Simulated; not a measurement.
Reactions of `[OH][AlH][CH2]S`.

Program: an electronic-structure code. Geometries: PBE0-D4/def2-TZVP. ΔE: electronic, gas phase. CCSD(T)/CBS is the MP2 limit (def2-TZVPP, def2-QZVPP) plus CCSD(T) − MP2 in def2-TZVPP, frozen cores. This one scheme is used for every species. Functionals use def2-TZVPP. Each species was taken in one conformer, which may not be the lowest. Close contacts that the SMILES don't draw, and that count in the energies: S···Al 2.50 Å in `[CH3][AlH][CH2]S`.

```tsv
reaction	ωB97M-V (kJ/mol)	CCSD/CBS(def2) (kJ/mol)
`[OH][AlH][CH2]S` + silanol → `[OH][AlH][CH2]O[SiH3]` + H₂S	55	61
`[OH][AlH][CH2]S` + `BO` → `B[O][AlH][CH2]S` + H₂O	5	-1
`[OH][AlH][CH2]S` + `F[SiH]([SiH3])O[SiH3]` → `[F][AlH][CH2]S` + `O[SiH]([SiH3])O[SiH3]`	0	0
`[OH][AlH][CH2]S` + CH₄ → `[CH3][AlH][CH2]S` + H₂O	128	132
`[OH][AlH][CH2]S` + `O[SiH2]F` → `[OH][AlH][CH2]O[SiH2]F` + H₂S	62	66
`[OH][AlH][CH2]S` + `C#N` → `N#[C][AlH][OH]` + CH₃SH	-70	-72
`[OH][AlH][CH2]S` + NH₃ → `[NH2][AlH][OH]` + CH₃SH	-91	-94
`[OH][AlH][CH2]S` + `C=CCCl` → `[OH][AlH][Cl]` + `C=CCCS`	-191	-195
`[OH][AlH][CH2]S` + CH₄ → `[CH3][AlH][OH]` + CH₃SH	4	4
`[OH][AlH][CH2]S` + `N=CBO` → `OB/C=N/CS` + `[OH][AlH2]`	62	61
```

Question: Give the CCSD(T)/CBS values in the same order. (Best estimate.)

Answer: The calculation gave: 59, 1, 0, 128, 67, -70, -92, -194, 5, 60 kJ/mol.

Largest T1 diagnostic: 0.014, for `N=CBO`.

Wall-clock times of runs on species here: PBE0-D4/def2-TZVP vibrational analysis (21 runs), 0.8 s to 3.6 min each. They ran on 2 to 4 threads of various AMD EPYC, Arm Neoverse and Intel Xeon processors (where recorded), plus one NVIDIA H100 GPU for one of the runs. Some shared hosts and GPUs; development build.
